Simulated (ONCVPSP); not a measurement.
PBE ONCV dataset for oxygen, scalar-relativistic all-electron reference.

| Quantity | Value |
| --- | --- |
| Element | O (Z = 8) |
| Generator | ONCVPSP 4.0.1 |
| Type | optimised norm-conserving Vanderbilt (ONCV) |
| Functional | PBE |
| Relativity | scalar-relativistic |
| Frozen core | none |
| Valence charge | 8 |
| Reference configuration | 1s2 2s2 2p3.5 (charge +0.5) |
| Partial waves | 1s+2s: rc 0.40 bohr, ncon 4, nbas 7, qcut 27 1/bohr, 2 projectors; 2p: rc 1.15 bohr, ncon 4, nbas 9, qcut 9.4 1/bohr, 2 projectors, debl 1.5 Ha |
| Local potential | polynomial inside 0.30 bohr (lpopt 4, dvloc0 3 Ha) |
| Core correction | none |

All-electron outer shells of the reference configuration (PBE, scalar-relativistic, ld1.x):

| shell | level (eV) | outermost node (bohr) | outermost maximum (bohr) |
| --- | --- | --- | --- |
| 1s | -523.43 | – | 0.13 |
| 2s | -31.39 | 0.28 | 0.87 |
| 2p | -16.28 | – | 0.81 |

Q: Does the generator finish with these settings?

A: Yes, a potential is produced and its reference levels are reproduced.

Q: Estimate the cutoffs (Ha) at which the residual kinetic energy of the hardest occupied pseudo-wave falls to 1 and 0.1 mHa per electron.

A: 340 Ha and 686 Ha.

Q: Does the potential have ghost states?

A: No bound ghost flagged; no localised positive-energy state flagged.

Q: Tests: 1s2 2s2 2p4; 1s2 2s2 2p3; 1s2 2s2 2p2; 1s2 2s2 2p1. Which has the largest error in its energy relative to the reference configuration, and how large is it?

A: 1s2 2s2 2p1, with +313 meV (all-electron minus pseudo) on +97.60 eV.

Cost: the ONCVPSP run behind this took 2 s (wall time) on one thread (processor not recorded).
